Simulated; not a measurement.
Results of a calculation; reference values are marked as such.
Task: Coulomb parameter of the 6d shell of the bohrium ion Bh3+ in the model configuration [Rn] 5f14 6d3 7p1, as a second difference U = [E(n + 0.5) + E(n - 0.5) - 2 E(n)] / (0.5)^2 with all orbitals relaxed. "Bare": the charge of the atom changes with n. "Screened": the 7p shell takes up the change at fixed total charge, which measures U(6d,6d) + U(7p,7p) - 2 U(6d,7p). Level of theory: scalar-relativistic Kohn-Sham, LDA (Slater exchange, Perdew-Wang correlation), spin-unpolarised, spherical densities, finite nucleus; Fermi nuclear charge, rms radius 5.97 fm (estimated from 0.836 A^(1/3) + 0.57 fm) (a radial shooting solver on a logarithmic mesh with Libxc functionals). Estimate both.

Result: U(bare) = 11.130 eV, U(screened by 7p) = 1.401 eV, against the Slater integral F0(6d,6d) = 13.235 eV with frozen orbitals.

Time and hardware: 5 timed runs behind this needed 0.2 to 0.21 s of wall time each (median 0.21 s), on one thread (processor not recorded).
